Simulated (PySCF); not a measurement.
Bonds (- single, = double, # triple, : aromatic): C1#C2 1.196 Å, C2-C3 1.455 Å, C3-N4 1.452 Å, N4:C5 1.362 Å, C5:C6 1.362 Å, C6:N7 1.361 Å, N7:C8 1.331 Å, C8:N4 1.326 Å. C1 carries H9; C3 carries H10, H11; C5 carries H12; C6 carries H13; N7 carries H14; C8 carries H15. Formal charges: N4 +1.

Total charge +1.

Geometry: GFN2-xTB; GIAO shifts from PySCF 2.14.0 with density-fitted response routines, gas phase, non-relativistic, averaged over equivalent atoms.

At PBE0/pcSseg-1 (171 basis functions, roughly 80 core-seconds):
```csv
atoms,δ (ppm)
C8,138.3
C5,131.4
C6,128.5
C1,92.5
C2,76.6
C3,42.4
N4,220.4
N7,193.7
H14,9.82
H15,8.13
H13,7.77
H12,7.74
H10/H11,5.28
H9,2.73
```

References, each an isolated molecule treated in the same way: 13C (186.93 ppm), 1H (31.72 ppm) against TMS; NH3 for 15N (267.73 ppm).

Q: Predict the values at OPBE/pcSseg-1 on the same geometry.

A: 
```
  atoms  δ at OPBE/pcSseg-1  change
     C8               127.6   -10.7
     C5               123.5    -7.9
     C6               120.5    -8.0
     C1                86.5    -6.0
     C2                73.1    -3.5
     C3                43.1    +0.7
     N4               208.6   -11.8
     N7               184.4    -9.3
    H14                9.70   -0.12
    H15                7.98   -0.15
    H13                7.68   -0.09
    H12                7.65   -0.09
H10/H11                5.36   +0.08
     H9                2.65   -0.08
```

Scale: 13C (187.50 ppm), 1H (31.67 ppm) against TMS; 15N (266.29 ppm) vs NH3 (reference shieldings calculated alike).

The largest change is at N4 (cationic ring nitrogen). Cost: 171 basis functions, 30 s wall time on 1 thread of an Arm Neoverse V1, shared host. The order of the carbon signals is the same at both levels.

Experimental scales use liquid or dissolved standards, which lie at an offset from isolated NH3 (liquid NH3: subtract about 20 ppm). Unscaled 15N shifts of sp2 nitrogen often come out too high even then, by a few to some tens of ppm.
